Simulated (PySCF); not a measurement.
# Correlation energy of Au⁷²⁺ (gold, charge +72)

[He] 2s2 2p3, high-spin 4S determinant. All numbers are calculated (PySCF 2.14, no relativity, point nucleus, in an uncontracted even-tempered set (15 s from 54 bohr⁻², ratio 2.5; 9 p from 70 bohr⁻², ratio 2.5; 5 d from 260 bohr⁻², ratio 2.7; 4 f from 390 bohr⁻², ratio 2.7)). Frozen: nothing; 7 electrons correlated; the 10 highest virtual orbitals of each spin left out.

| level | correlation energy (mhartree) |
| --- | --- |
| CCSD | -211.03 |
| (T) | -0.02 |
| CCSD(T) | -211.05 |

Diagnostics: T1 = 2.1e-05, D1 = 0.0001, largest double amplitude 0.003.

A non-relativistic calculation at this Z misses sizeable relativistic shifts. Spin-orbit coupling is strong in this species (close to jj coupling), so the high-spin LS determinant is a model state, not a physical level.

Cost of the coupled-cluster step: 28 s of wall time on 1 thread of Neoverse-N1 (shared host), for 7 correlated electrons.

Iterations:

```
CC2 = 0
CCSD nocc = (np.int64(5), np.int64(2)), nmo = (85, 85)
frozen orbitals [[85, 86, 87, 88, 89, 90, 91, 92, 93, 94], [85, 86, 87, 88, 89, 90, 91, 92, 93, 94]]
max_cycle = 100
direct = 0
conv_tol = 1e-08
conv_tol_normt = 1e-06
diis_space = 8
diis_start_cycle = 0
Init t2, MP2 energy = -0.209193245940431
Init E_corr(UCCSD) = -0.209193245940431
cycle = 1  E_corr(UCCSD) = -0.210989108720704  dE = -0.00179586278  norm(t1,t2) = 0.000254055
cycle = 2  E_corr(UCCSD) = -0.211031161283051  dE = -4.20525623e-05  norm(t1,t2) = 8.84343e-06
cycle = 3  E_corr(UCCSD) = -0.211032509213179  dE = -1.34793013e-06  norm(t1,t2) = 3.61326e-07
cycle = 4  E_corr(UCCSD) = -0.211032506468612  dE = 2.74456743e-09  norm(t1,t2) = 3.96564e-09
UCCSD converged
E(UCCSD) = -9802.783616998106  E_corr = -0.2110325064686118
UCCSD(T) correction = -1.59579047743254e-05
```

At this charge a non-relativistic calculation is a model, useful for the Z dependence of the correlation energy.

Spin-orbit coupling is strong in this species, so the high-spin LS determinant is a model state.
